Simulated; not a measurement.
Ionisation ladder of dubnium, from Db I to Db XIII. Each ion is in the ground configuration listed by NIST, and IE = E(next ion) - E(this ion). All-electron calculation, scalar-relativistic Kohn-Sham, PBE, spin-polarised, spherical densities, finite nucleus; open shells are filled with parallel spins first (spin-orbit coupling, left out, can overturn this in heavy ions); Fermi nuclear charge, rms radius 5.96 fm (estimated from 0.836 A^(1/3) + 0.57 fm). Program: a radial shooting solver on a logarithmic mesh with Libxc functionals.

species,configuration,"IE, Delta-SCF (eV)",-e(HOMO) (eV),HOMO,"IE, NIST (eV)",kind,error (eV)
Db I,[Rn] 5f14 6d3 7s2,7.173,3.458,6d up,6.8,theory,+0.373
Db II,[Rn] 5f14 6d2 7s2,16.067,11.150,6d up,14,theory,+2.067
Db III,[Rn] 5f14 6d2 7s1,25.218,19.456,6d up,23,theory,+2.118
Db IV,[Rn] 5f14 6d2,33.178,28.006,6d up,33,theory,+0.178
Db V,[Rn] 5f14 6d1,44.007,38.502,6d up,43,theory,+1.007
Db VI,[Rn] 5f14,86.882,76.815,5f,86,theory,+0.882
Db VII,[Rn] 5f13,107.59,97.029,5f down,99,theory,+8.7
Db VIII,[Rn] 5f12,129.24,118.23,5f down,126,theory,+3.2
Db IX,[Rn] 5f11,151.74,140.32,5f down,145,theory,+6.6
Db X,[Rn] 5f10,175.04,161.24,6p down,172,theory,+3.0
Db XI,[Rn] 5f9,199.09,180.85,6p down,196,theory,+3.1
Db XII,[Rn] 5f8,223.82,201.00,6p down,221,theory,+2.9
Db XIII,[Rn] 5f7,255.76,221.67,6p down,254,theory,+1.8

Reference values: NIST Atomic Spectra Database (exp. = measured, semi-emp. = semi-empirical, theory = theoretical value adopted there). Errors are taken from the NIST values before rounding. The ionisation energy per charge of the ion left behind rises most, in proportion, at Db VI ([Rn] 5f14), from 8.801 to 14.480 eV. Open shells are spherical and high-spin; term and fine-structure splittings are not resolved. Spin-orbit splitting is averaged out at the scalar-relativistic level.

Time and hardware: 14 timed runs behind this needed 0.33 to 3.7 s of wall time each (median 0.35 s), on one thread (processor not recorded).
